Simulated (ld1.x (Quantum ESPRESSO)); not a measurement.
## Configuration tests for Cd (ultrasoft)

ld1.x (Quantum ESPRESSO) 7.5 input, shortened:

```
&input
   title='Cd', zed=48., rel=1, dft='PBE', iswitch=3,
   config='[Kr] 4d10 5s1.5 5p0'
 /
 &inputp
   pseudotype=3, tm=.true., lloc=-1, rcloc=1.65,
   nlcc=.true., new_core_ps=.true., rcore=0.95,
   which_augfun='PSQ', rmatch_augfun=0.80
 /
6
4S  1  0   2.00   0.00  1.15  1.35  0.0
5S  2  0   1.50   0.00  1.15  1.35  0.0
4P  2  1   6.00   0.00  1.50  1.85  0.0
5P  3  1   0.00   0.00  1.50  1.85  0.0
4D  3  2  10.00   0.00  1.65  1.75  0.0
4D  3  2   0.00   3.95  1.65  1.75  0.0
 &test
   configts(1)='4s2 4p6 4d10 5s1.5 5p0'
 /
```

Energies are relative to the spin-unpolarised reference configuration 4s2 4p6 4d10 5s1.5 5p0; without spin polarisation the order of configurations can differ from experiment.

Its overlap operator is not positive definite in a basis up to 400 Ry (lowest eigenvalue s -0.11, p -0.43), so the file is unfit for use: the generalised eigenproblem breaks down once the basis is large enough, and its test numbers describe a broken file.

```tsv
valence configuration	charge	ΔE all-electron (eV)	error AE − PS (meV)
4s2 4p6 4d10 5s2 5p0	0	-3.710	+0.6
4s2 4p6 4d10 5s1 5p0	+1	5.562	-1.1
4s2 4p6 4d10 5s0 5p0	+2	22.688	-6.0
4s2 4p6 4d9 5s0 5p0	+3	60.697	+0.6
4s2 4p6 4d8 5s0 5p0	+4	114.759	+50
4s2 4p5 4d10 5s2 5p0	+1	70.490	-25
4s2 4p6 4d9 5s2 5p0	+1	14.264	+9.3
```

Levels in the configuration 4s2 4p6 4d8 5s0 5p0:

```
level  all-electron (eV)  pseudo (eV)
   4s           -159.488     -159.394
   4p           -120.014     -119.923
   4d            -62.521      -62.438
```

The ghost test of this file was not conclusive.

The run behind this took 6 s of wall time on one thread (processor not recorded).
